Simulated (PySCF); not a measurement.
CH6BP. Atoms are numbered in the order given.

```xyz
9

B     -0.2437     0.0349    -0.7822
H     -0.6569    -0.6397    -1.6833
C     -0.1536     1.5803    -0.9491
H      0.5897     1.7863    -1.7313
H      0.1343     2.1378    -0.0564
H     -1.0926     1.9887    -1.3385
P      0.0825    -0.8495     0.8418
H      1.1978    -0.1530     1.3601
H      0.7296    -2.0337     0.4270
```

Geometry: PBE0-D3(BJ)/def2-TZVP. Other conformers were not sampled.

Level of theory: PySCF with B3LYP/def2-TZVPD.

Mulliken values depend strongly on the basis, most of all with diffuse functions as here. ESP charges are fitted to the potential on shells at 1.4 to 2.0 van der Waals radii. Atomic charges (e):

```tsv
atom	IAO	Mulliken	ESP fit	meta-Löwdin
B1	-0.03	0.15	0.41	-0.03
H2	0.01	-0.04	-0.11	___
C3	-0.56	-0.71	-0.75	___
H4	0.17	0.25	0.18	0.14
H5	0.14	0.24	0.20	0.11
H6	0.16	0.25	0.20	0.13
P7	0.13	-0.20	-0.28	___
H8	-0.02	0.03	0.08	0.01
H9	-0.01	0.03	0.07	0.02
```

**Question.** Some entries are withheld; supply them. (Estimate from the structure and the level; the computed values follow.)

**Answer.** 
- H2, meta-Löwdin: 0.01
- C3, meta-Löwdin: -0.44
- P7, meta-Löwdin: 0.05
